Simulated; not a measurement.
Tl3+, configuration [Xe] 4f14 5d10.

All-electron calculation, Dirac Kohn-Sham, BLYP, spin-unpolarised, spherical densities, finite nucleus; Fermi nuclear charge, rms radius 5.4759 fm. Program: a radial shooting solver on a logarithmic mesh with Libxc functionals.

Energy parts (eV):
total: -551915.89
kinetic: 638989.33
electron-nucleus: -1391815.61
Hartree: 211308.29
exchange-correlation: -10397.89

Orbitals (lengths in bohr, moments of r in powers of bohr):
orbital  occ.  eigenvalue (eV)      <r^2>
1s1/2       2        -85470.29  0.0003691
2s1/2       2        -15230.39   0.005550
2p1/2       2        -14627.17   0.003911
2p3/2       4        -12561.15   0.005095
3s1/2       2        -3657.092    0.03599
3p1/2       2        -3383.677    0.03272
3p3/2       4        -2924.404    0.03909
3d3/2       4        -2470.929    0.02987
3d5/2       6        -2372.830    0.03159
4s1/2       2        -838.6382     0.1732
4p1/2       2        -720.6087     0.1760
4p3/2       4        -608.9083     0.2078
4d3/2       4        -415.7350     0.2171
4d5/2       6        -394.8947     0.2282
5s1/2       2        -159.8278     0.8636
4f5/2       6        -145.5092     0.2594
4f7/2       8        -140.9086     0.2667
5p1/2       2        -120.1430     0.9986
5p3/2       4         -99.8384      1.207
5d3/2       4         -45.5366      2.015
5d5/2       6         -43.2312      2.158
6s1/2       0         -35.1725      5.366
6p1/2       0         -26.5948      7.217
6p3/2       0         -24.2037      8.494

The highest occupied level is 5d5/2 at -43.231 eV. The density falls to 0.001 e/bohr^3 at r = 3.22 bohr. For comparison, the ionisation energy in NIST's Atomic Spectra Database is 51.14 eV (measured). In exact Kohn-Sham theory the highest level is minus the ionisation energy, but local and semilocal functionals leave it too shallow, through self-interaction and a potential that decays too fast; potentials with the right tail come closer. Summed over all electrons, <r^2> = 37.66 bohr^2, which gives a Langevin (diamagnetic) susceptibility term of -29.8 x 10^-6 cm^3/mol.

The run behind this took 0.19 s (wall time) on one thread of Intel Xeon Platinum 8488C. The host was shared with other jobs, which can slow a run.
